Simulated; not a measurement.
Reactions of FH4NSSi, SMILES `N[SiH](F)S`.

Computed with an electronic-structure code on PBE0-D4/def2-TZVP structures; ΔE is electronic, products minus reactants. CCSD(T)/CBS is the MP2 limit (def2-TZVPP, def2-QZVPP) plus CCSD(T) − MP2 in def2-TZVPP, frozen cores. This one scheme is used for every species. Functionals use def2-TZVPP. For Br, Ge outer-core shells are correlated without core-valence functions, which leaves a few kJ/mol of doubt a bond. Scalar relativity is left out up to krypton. One conformer a species, not always the lowest.

```json
{"reaction": "`N[SiH](F)S` + NH₃ → `N[SiH](N)S` + H–F", "CCSD(T)/CBS(def2) (kJ/mol)": "?"}
{"reaction": "`N[SiH](F)S` + CH₃OH → `CO[SiH](F)S` + NH₃", "CCSD(T)/CBS(def2) (kJ/mol)": "-39"}
{"reaction": "`N[SiH](F)S` + NH₃ → `N[SiH](N)F` + H₂S", "CCSD(T)/CBS(def2) (kJ/mol)": "?"}
{"reaction": "`N[SiH](F)S` + H–F → `N[SiH](F)F` + H₂S", "CCSD(T)/CBS(def2) (kJ/mol)": "-88"}
{"reaction": "`N[SiH](F)S` + GeH₄ → `F[SiH](S)[GeH3]` + NH₃", "CCSD(T)/CBS(def2) (kJ/mol)": "60"}
{"reaction": "`N[SiH](F)S` + `[NH2][GeH2][OH]` → `[NH2][GeH2][O][SiH](N)F` + H₂S", "CCSD(T)/CBS(def2) (kJ/mol)": "-79"}
{"reaction": "`N[SiH](F)S` + `N[SiH](O)S` → `N[Si@H](F)S[Si@@H](N)O` + H₂S", "CCSD(T)/CBS(def2) (kJ/mol)": "-16"}
{"reaction": "`N[SiH](F)S` + HBr → `N[SiH](F)Br` + H₂S", "CCSD(T)/CBS(def2) (kJ/mol)": "-35"}
{"reaction": "`N[SiH](F)S` + CH₄ → `C[SiH](N)S` + H–F", "CCSD(T)/CBS(def2) (kJ/mol)": "?"}
```

Q: Fill in the missing values. (Estimate.)

A: The calculation gave: `N[SiH](F)S` + NH₃ → `N[SiH](N)S` + H–F: +86.3 kJ/mol; `N[SiH](F)S` + NH₃ → `N[SiH](N)F` + H₂S: -5.8 kJ/mol; `N[SiH](F)S` + CH₄ → `C[SiH](N)S` + H–F: +155.5 kJ/mol.

Largest T1 diagnostic: 0.012, for `F[SiH](S)[GeH3]`.

Wall-clock times of runs on species here (2 to 14 atoms): PBE0-D4/def2-TZVPP single point (19 runs), 0.15 to 5.5 s each on 2 to 4 threads, plus one NVIDIA H100 GPU for 2 of the runs; PBE0-D4/def2-TZVP vibrational analysis (15 runs), 1.2 s to 3.1 min each on 2 to 4 threads. They ran on various AMD EPYC, Arm Neoverse and Intel Xeon processors (where recorded). Some hosts and some GPUs were shared with other jobs. The program was a development build.
